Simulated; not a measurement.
Reactions of CH7AlOSSi (`C[S][Al]([OH])[SiH3]`).

Program: an electronic-structure code. Geometries: PBE0-D4/def2-TZVP. ΔE: electronic, gas phase. CBS: MP2 limit from def2 TZ/QZ plus the TZ coupled-cluster correction, frozen cores. This one scheme is used for every species, atoms too. Functionals use def2-TZVPP. No spin–orbit coupling; open shells (•) take unrestricted orbitals. Spin–orbit coupling would lower the free atoms: a little for Al, C, O, S, Si. For Ge, Mg outer-core shells are correlated without core-valence functions, so the limit isn't a true one: a few kJ/mol of doubt a bond, and 10 to 20 or more in all where bonds break to atoms. Scalar relativity is left out up to krypton. One conformer a species, not always the lowest. Close contacts that the SMILES don't draw, and that count in the energies: S···Al 2.50 Å in `[AlH2][CH](S)O[SiH3]`.

| reaction | CCSD(T)/CBS(def2) (eV) |
| --- | --- |
| `C[S][Al]([OH])[SiH3]` → Al• + C• + 7 H• + O• + S• + Si• | 42.01 |
| `C[S][Al]([OH])[SiH3]` + `OC(O)(O)F` → `OC(O)(F)O[SiH3]` + `C[S][AlH][OH]` | ? |
| `C[S][Al]([OH])[SiH3]` + `O=[CH][AlH][OH]` → `O=[CH][Al]([OH])[SiH3]` + `C[S][AlH][OH]` | ? |
| `C[S][Al]([OH])[SiH3]` + `[OH][GeH2][GeH2][F]` → `C[S][Al]([F])[SiH3]` + `[OH][GeH2][GeH2][OH]` | ? |
| `C[S][Al]([OH])[SiH3]` + `[MgH][SH]` → `[OH][AlH][SiH3]` + `C[S][Mg][SH]` | -0.01 |
| `C[S][Al]([OH])[SiH3]` + `OC(O)=S` → `OC(=S)O[SiH3]` + `C[S][AlH][OH]` | -0.89 |
| `C[S][Al]([OH])[SiH3]` → `C[O][AlH][SiH2]S` | 1.11 |
| `C[S][Al]([OH])[SiH3]` + `C=N[SiH2]S` → `C=[N][Al]([OH])[SiH3]` + `CS[SiH2]S` | 0.13 |
| `C[S][Al]([OH])[SiH3]` + `[CH3][GeH3]` → `[CH3][Al]([OH])[SiH3]` + `C[S][GeH3]` | 0.58 |
| `C[S][Al]([OH])[SiH3]` → `[AlH2][CH](S)O[SiH3]` | 2.63 |

Task: Fill in the missing values. (Estimate.)

Result: Computed: `C[S][Al]([OH])[SiH3]` + `OC(O)(O)F` → `OC(O)(F)O[SiH3]` + `C[S][AlH][OH]`: -0.79 eV; `C[S][Al]([OH])[SiH3]` + `O=[CH][AlH][OH]` → `O=[CH][Al]([OH])[SiH3]` + `C[S][AlH][OH]`: +0.02 eV; `C[S][Al]([OH])[SiH3]` + `[OH][GeH2][GeH2][F]` → `C[S][Al]([F])[SiH3]` + `[OH][GeH2][GeH2][OH]`: -0.16 eV.

Largest T1 diagnostic: 0.018, for Al•.

Wall-clock times of runs on species here (4 to 12 atoms): PBE0-D4/def2-TZVPP single point (22 runs), 0.7 to 5.5 s each on 2 to 4 threads; PBE0-D4/def2-TZVP relaxation (22 runs), 3.2 s to 2.6 min each on 2 to 4 threads; CCSD(T)/def2-TZVPP single point (22 runs), 2.3 s to 4.8 min each on 2 to 4 threads, plus one NVIDIA H100 GPU for one of the runs; PBE0-D4/def2-TZVP vibrational analysis (15 runs), 12 s to 3.9 min each on 2 to 4 threads. They ran on various AMD EPYC, Arm Neoverse and Intel Xeon processors (where recorded). Some hosts and some GPUs were shared, so the times are rough. The program was a development build.
